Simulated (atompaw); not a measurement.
## An all-electron radial function and its pseudo partner (americium (Am))

Columns: radius, all-electron u(r) and pseudo u(r) of the 6p shell (level -23.74 eV) of americium in the configuration [Xe] 4f14 5d10 5f7 6s2 6p6 6d0 7s1.5 7p0.5; PBEsol, scalar-relativistic, PAW (atompaw) scheme, atompaw 4.2.0.5.

```
r (bohr)  all-electron  pseudo
   0.115       -0.2155  0.0165
   0.231        0.2959  0.0653
   0.346        0.0989  0.1419
   0.462       -0.3236  0.2417
   0.577       -0.4697  0.3557
   0.692       -0.3397  0.4764
   0.808       -0.0683  0.5963
   0.923        0.2245  0.7055
   1.038        0.4780  0.7984
   1.154        0.6705  0.8705
   1.269        0.7971  0.9176
   1.385        0.8682  0.9395
   1.500        0.8943  0.9372
   1.615        0.8872  0.9137
   1.731        0.8564  0.8729
   1.846        0.8105  0.8202
   1.962        0.7548  0.7596
   2.077        0.6949  0.6966
   2.192        0.6337  0.6339
   2.308        0.5729  0.5729
   2.423        0.5150  0.5150
   2.538        0.4606  0.4606
   2.654        0.4098  0.4098
   2.769        0.3635  0.3635
   2.885        0.3212  0.3212
   3.000        0.2834  0.2834
```

How many radial nodes do the two functions have?

The all-electron 6p function has n − l − 1 = 4 (the table is too coarse to show those close to the nucleus); the pseudo-wave has 0, since the states of the same l below it are removed with the core.

At about which radius was the pseudo-wave matched?

2.30 bohr, where the columns begin to agree (steps of 0.12 bohr).

Is the pseudo-wave norm-conserving?

No, it belongs to a PAW set: the norm inside the radius is not constrained, and the difference is carried by the augmentation charge.

The atompaw run behind this needed 18 s of wall time on one thread (processor not recorded).
